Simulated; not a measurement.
Isoelectronic series with 30 electrons, each ion in its NIST ground configuration. Method: Dirac Kohn-Sham, PBEsol, spin-unpolarised, spherical densities, finite nucleus; Fermi nuclear charge, rms radius of each element as measured or else 0.836 A^(1/3) + 0.57 fm; computed with a radial shooting solver on a logarithmic mesh with Libxc functionals. Total energies (hartree) and orbital eigenvalues (hartree):

| ion | configuration | E (hartree) | 4s1/2 | 3d5/2 | 3d3/2 |
|---|---|---|---|---|---|
| Zn | [Ar] 3d10 4s2 | -1794.65734 | -0.22042 | -0.36845 | -0.38157 |
| Sr8+ | [Ar] 3d10 4s2 | -3159.43433 | -5.53434 | -9.36987 | -9.43880 |
| Pd16+ | [Ar] 3d10 4s2 | -4948.92792 | -15.38801 | -26.07171 | -26.28450 |
| Xe24+ | [Ar] 3d10 4s2 | -7178.79615 | -29.65603 | -50.00108 | -50.50889 |
| Sm32+ | [Ar] 3d10 4s2 | -9871.6376 | -48.48157 | -81.07340 | -82.10866 |
| Yb40+ | [Ar] 3d10 4s2 | -13057.7695 | -72.11075 | -119.2667 | -121.1624 |
| Pt48+ | [Ar] 3d10 4s2 | -16777.6963 | -100.8913 | -164.5814 | -167.7920 |
| Rn56+ | [Ar] 3d10 4s2 | -21085.5926 | -135.2971 | -217.0288 | -222.1528 |
| Pu64+ | [Ar] 3d10 4s2 | -26056.5161 | -175.9803 | -276.6247 | -284.4293 |
| No72+ | [Ar] 3d10 4s2 | -31798.4861 | -223.8618 | -343.3847 | -354.8320 |
| Ds80+ | [Ar] 3d10 4s2 | -38465.5833 | -280.2282 | -417.3228 | -433.5981 |

Cost: 11 timed runs behind this needed 0.1 to 0.14 s of wall time each (median 0.11 s), on one thread (processor not recorded).
